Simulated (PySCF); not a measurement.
A computed series [MH4]−

Computed with PySCF 2.14.0, PBE0, def2-SVP on the ligands, density fitting, scalar-relativistic core potentials, no spin-orbit coupling, vacuum. Each member is relaxed from one template within its symmetry. Distances are means of the shortest metal–ligand contacts, charges and spins Mulliken's; removal energies are rigid, with the ligand's formal charge and no counterpoise, so too large; for an anion taken off a cation in vacuum most of it is the attraction of opposite charges, and multiply charged cations can part far more cheaply with an electron moved from ligand to metal. lcecp potentials hold a fixed number of 4f electrons in the core, out of states, spins and gaps.

```csv
metal,basis on the metal,point group,M–H (Å),charge on M (e),removal of one H (eV),"strongest infrared band, degenerate modes summed (cm⁻¹)",unstable modes (below −25 cm⁻¹)
Y,def2-SVP with ECP28,Td,2.063,0.43,4.88,1255,0
Ce,lcecp-1-SVP with ECP47,Td,2.200,0.32,4.61,1167,0
Pm,lcecp-1-SVP with ECP50,Td,2.152,0.27,4.65,1201,0
Gd,lcecp-1-SVP with ECP53,Td,2.113,0.27,4.76,1226,0
Yb,lcecp-1-SVP with ECP59,Td,2.045,0.20,4.84,1276,0
Tl,def2-SVP with ECP60,Td,1.803,-0.24,4.67,1551,0
Lr,Stuttgart RSC 1997 with ECP60,Td,2.030,0.02,4.74,1285,0
```

**Question.** What does the calculation give for Ho, lcecp-1-SVP with ECP56?

**Answer.** point group: Td, M–H (Å): 2.077, charge on M (e): 0.22, removal of one H (eV): 4.79, strongest infrared band, degenerate modes summed (cm⁻¹): 1252, unstable modes (below −25 cm⁻¹): 0.
```xyz
5

Ho    0.0000    0.0000    0.0000
H     1.1993    1.1993    1.1993
H    -1.1993   -1.1993    1.1993
H     1.1993   -1.1993   -1.1993
H    -1.1993    1.1993   -1.1993
```

From Ce to Yb the M–H distance shrinks by 0.15 Å, the lanthanide contraction, and the energy to remove one H rises by 0.23 eV.

One start shape was tried for each, so a minimum needn't be the lowest isomer.

Cost: 32 timed runs behind this (inputs of 5 atoms) took 0.2 to 18 s of wall time each (median 2.9 s), on 2 threads of various Arm Neoverse and Intel Xeon processors. The hosts were shared with other jobs, which can slow a run.
